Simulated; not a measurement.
Input file:

```yaml
crystal:
  periodic: [false, false, false]
  atoms:
    - { symbol: C, position_ang: [0.8649, -2.1995, 0.036] }
    - { symbol: C, position_ang: [1.0975, -0.9203, -0.4045] }
    - { symbol: C, position_ang: [2.3973, -0.34156, -0.82392] }
    - { symbol: C, position_ang: [2.59916, 0.92047, -0.37291] }
    - { symbol: S, position_ang: [4.11743, 1.74606, -0.75716] }
    - { symbol: "N", position_ang: [3.20865, -1.0199, -1.71384] }
    - { symbol: Si, position_ang: [2.97416, -2.17085, -2.92798] }
    - { symbol: H, position_ang: [-0.1518, -2.4259, 0.3031] }
    - { symbol: H, position_ang: [1.5933, -2.8965, 0.1233] }
    - { symbol: H, position_ang: [0.23394, -0.25791, -0.41511] }
    - { symbol: H, position_ang: [1.99373, 1.37687, 0.30385] }
    - { symbol: H, position_ang: [3.90615, 2.8364, -0.04485] }
    - { symbol: H, position_ang: [4.07542, -0.44508, -1.91056] }
    - { symbol: H, position_ang: [2.39808, -3.4161, -2.39661] }
    - { symbol: H, position_ang: [2.17856, -1.59297, -3.99473] }
    - { symbol: H, position_ang: [4.35089, -2.47737, -3.47856] }
basis:
  gaussian: { orbitals: STO-3G }
hamiltonian:
  xc: pbe0
  dispersion: d4
relax:
  f_tol: 0.015
  max_steps: 40
output:
  orbitals: {}
```

Launched with:

```bash
$ dft run input.yaml --threads 1 --pin off --max-ram 2048MiB --backend cpu --events-out ev --progress --plain --runs-dir out
```

Hardware: 1 thread of Arm Neoverse V1, on a shared host.

Question: Roughly how long does this run take, and how much memory?

Answer: 2.4 min, with a peak of 0.16 GiB, for 24 ionic steps.
